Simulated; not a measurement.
All-electron atom: Sg22+ in [Xe] 4f14 5d10 5f(5/2: 5, 7/2: 0) 6s1 (not the ground configuration). Calculated with a radial shooting solver on a logarithmic mesh with Libxc functionals: Dirac Kohn-Sham, relativistic LDA (MacDonald-Vosko exchange, VWN5 correlation), spin-unpolarised, spherical densities, finite nucleus; Fermi nuclear charge, rms radius 5.97 fm (estimated from 0.836 A^(1/3) + 0.57 fm). Some entries of the table are withheld. Estimate them.

| orbital | occ. | eigenvalue (Ry) | <r^2> (bohr^2) |
|---|---|---|---|
| 1s1/2 | 2 | -12069.12 | 0.0001725 |
| 2s1/2 | 2 | -2420.373 | 0.002474 |
| 2p1/2 | 2 | (1) | 0.001634 |
| 2p3/2 | 4 | (2) | 0.002782 |
| 3s1/2 | 2 | (3) | 0.01615 |
| 3p1/2 | 2 | (4) | 0.01423 |
| 3p3/2 | 4 | (5) | 0.02018 |
| 3d3/2 | 4 | -446.3542 | 0.01484 |
| 3d5/2 | 6 | -421.0781 | 0.01638 |
| 4s1/2 | 2 | -211.2359 | 0.07275 |
| 4p1/2 | 2 | -195.7485 | 0.07104 |
| 4p3/2 | 4 | -157.2169 | 0.09549 |
| 4d3/2 | 4 | -133.0174 | 0.09133 |
| 4d5/2 | 6 | -126.3821 | 0.09847 |
| 4f5/2 | 6 | -94.42499 | 0.08570 |
| 4f7/2 | 8 | -92.50059 | 0.08886 |
| 5s1/2 | 2 | -78.70246 | 0.2802 |
| 5p1/2 | 2 | -71.92914 | 0.2919 |
| 5p3/2 | 4 | -60.79672 | 0.3815 |
| 5d3/2 | 4 | -50.68895 | 0.4234 |
| 5d5/2 | 6 | -48.92955 | 0.4517 |
| 6s1/2 | 1 | -38.12412 | 0.9362 |
| 5f5/2 | 5 | (6) | 0.5492 |
| 5f7/2 | 0 | (7) | 0.5640 |

Answer. 
(1) 2p1/2 eigenvalue (Ry): -2352.020
(2) 2p3/2 eigenvalue (Ry): -1777.095
(3) 3s1/2 eigenvalue (Ry): -666.7975
(4) 3p1/2 eigenvalue (Ry): -634.3588
(5) 3p3/2 eigenvalue (Ry): -496.8289
(6) 5f5/2 eigenvalue (Ry): -36.70363
(7) 5f7/2 eigenvalue (Ry): -36.28523

Run time: the run behind this took 0.23 s of wall time on one thread (processor not recorded).
